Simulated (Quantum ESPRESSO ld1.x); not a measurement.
Species: Th. Configuration: [Rn] 7s2 7d2 (not the ground configuration). Method: Dirac Kohn-Sham, LDA (Slater exchange, Perdew-Zunger correlation), spin-unpolarised, spherical densities, point nucleus; open shells fill j = l - 1/2 first; computed with ld1.x of Quantum ESPRESSO 7.5.

Unscreened Slater integrals over Kohn-Sham orbitals (cm^-1). Large and small components are both included. Empty in this configuration: 6d3/2.

\begin{tabular}{lr}
integral & value \\ \hline
F0(7d3/2,7d3/2) & 24467 \\
F2(7d3/2,7d3/2) & 13254 \\
F0(7d3/2,7s1/2) & 30329 \\
G2(7d3/2,7s1/2) & 2512.8 \\
F0(7d3/2,6p3/2) & 32013 \\
F2(7d3/2,6p3/2) & 4949.9 \\
G1(7d3/2,6p3/2) & 2670.7 \\
G3(7d3/2,6p3/2) & 1860.3 \\
F0(7d3/2,6p1/2) & 32231 \\
G1(7d3/2,6p1/2) & 2527.1 \\
F0(7d3/2,6d3/2) & 31229 \\
F2(7d3/2,6d3/2) & 6684.1 \\
G0(7d3/2,6d3/2) & 1356.0 \\
G2(7d3/2,6d3/2) & 1792.7 \\
F0(7s1/2,7s1/2) & 55583 \\
F0(7s1/2,6p3/2) & 66723 \\
G1(7s1/2,6p3/2) & 8252.3 \\
F0(7s1/2,6p1/2) & 67875 \\
G1(7s1/2,6p1/2) & 5408.5 \\
F0(7s1/2,6d3/2) & 62105 \\
G2(7s1/2,6d3/2) & 21300 \\
F0(6p3/2,6p3/2) & 103570 \\
F2(6p3/2,6p3/2) & 56775 \\
F0(6p3/2,6p1/2) & 109190 \\
G2(6p3/2,6p1/2) & 56891 \\
F0(6p3/2,6d3/2) & 85166 \\
F2(6p3/2,6d3/2) & 42221 \\
G1(6p3/2,6d3/2) & 48139 \\
G3(6p3/2,6d3/2) & 30273 \\
F0(6p1/2,6p1/2) & 116320 \\
F0(6p1/2,6d3/2) & 87751 \\
G1(6p1/2,6d3/2) & 38947 \\
F0(6d3/2,6d3/2) & 74793 \\
F2(6d3/2,6d3/2) & 40074 \\
\end{tabular}

Run time: the run behind this took 1 s on one thread (processor not recorded).
